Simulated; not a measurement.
Values are calculated unless marked as measured or tabulated.
The fermium ion Fm29+, 71 electrons, occupied as [Xe] 4f14 5d3. Code: a radial shooting solver on a logarithmic mesh with Libxc functionals. Model: Dirac Kohn-Sham, PBE, spin-unpolarised, spherical densities, point nucleus; open shells are shared between the two j in proportion to 2j + 1.

Unscreened Slater integrals over Kohn-Sham orbitals (eV). Large and small components are both included.

integral,value
"F0(5d5/2,5d5/2)",37.366
"F2(5d5/2,5d5/2)",19.787
"F4(5d5/2,5d5/2)",13.716
"F0(5d5/2,5d3/2)",37.822
"F2(5d5/2,5d3/2)",19.998
"G2(5d5/2,5d3/2)",19.902
"G4(5d5/2,5d3/2)",13.801
"F0(5d5/2,5p3/2)",38.514
"F2(5d5/2,5p3/2)",20.417
"G1(5d5/2,5p3/2)",25.859
"G3(5d5/2,5p3/2)",16.531
"F0(5d5/2,5p1/2)",40.182
"G3(5d5/2,5p1/2)",15.262
"F0(5d3/2,5d3/2)",38.305
"F2(5d3/2,5d3/2)",20.265
"F0(5d3/2,5p3/2)",39.031
"F2(5d3/2,5p3/2)",20.751
"G1(5d3/2,5p3/2)",26.324
"G3(5d3/2,5p3/2)",16.864
"F0(5d3/2,5p1/2)",40.811
"G1(5d3/2,5p1/2)",25.361
"F0(5p3/2,5p3/2)",39.831
"F2(5p3/2,5p3/2)",21.405
"F0(5p3/2,5p1/2)",41.753
"G2(5p3/2,5p1/2)",20.634
"F0(5p1/2,5p1/2)",44.195

Run time: the run behind this took 0.18 s of wall time on one thread (processor not recorded).
